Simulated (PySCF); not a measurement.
Finite-field polarisability of H⁻ (hydrogen, charge -1)

1s2, closed-shell 1S. Calculation: PySCF 2.14, in x2c-TZVPPall with one added diffuse shell each of s, p type (4s3p1d, 18 functions); scalar relativity by spin-free X2C-1e. Frozen: nothing. Energy changes in a uniform field (μhartree):

| axis | F (au) | HF | MP2 | CCSD | CCSD(T) |
| --- | --- | --- | --- | --- | --- |
| x | 0.0028 | -98.853 | -96.819 | -102.714 | -102.714 |
| x | 0.0056 | -395.302 | -387.135 | -410.631 | -410.631 |

(1) Derive α along x at CCSD(T) from the two fields.

(2) And the mean polarisability at each level?

The polarisability of an anion needs two sets of diffuse s and p functions; this basis lacks them, so these values show the method and not the converged property.

## Answers

(1) With ΔE = −αF²/2 − γF⁴/24, α = −(16 ΔE(F) − ΔE(2F))/(6F²) = 26.21 bohr³.

(2) HF 25.22, MP2 24.70, CCSD 26.21, CCSD(T) 26.21 bohr³.
